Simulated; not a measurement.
Consider the ligand exchange at the Si–C bond: `BC(F)C[SiH3]` + `C[SiH](O)O` → `C[SiH](O)O[SiH3]` + `BC(C)F`.

Computed with an electronic-structure code on PBE0-D4/def2-TZVP structures; ΔE is electronic, products minus reactants. CCSD(T)/CBS is the MP2 limit (def2-TZVPP, def2-QZVPP) plus CCSD(T) − MP2 in def2-TZVPP, frozen cores. DFT in def2-TZVPP. One conformer a species, not always the lowest.

| level | ΔE (kJ/mol) |
| --- | --- |
| B2PLYP | -116.4 |
| MP2/def2-TZVPP | -109.8 |
| CCSD/def2-TZVPP | -115.6 |
| MP2/CBS(def2) | -111.0 |

Question: What does CCSD(T)/CBS give? (Estimate.)

Answer: The calculation gave: -111.4 kJ/mol. The listed levels differ from it by -5.0, 1.6, -4.2, 0.4 kJ/mol.

Largest T1 diagnostic among the species: 0.012.

From PBE to PBE0 (25 % exact exchange), in def2-TZVPP and without D4, ΔE moves by −7.9 kJ/mol. In def2-TZVPP, CCSD(T) changes the Hartree–Fock value by +35.1 kJ/mol (the triples alone add +5.4 kJ/mol) and MP2 changes it by +35.5 kJ/mol.

CCSD(T)/CBS has its own doubt, a few kJ/mol and more with outer-core shells, so smaller differences from it don't rank the levels.

Wall-clock times of runs on species here: PBE0-D4/def2-TZVP vibrational analysis (3 runs), 99 s to 5.4 min each. They ran on 2 to 4 threads of Arm Neoverse V2 (where recorded). Some shared hosts; development build.
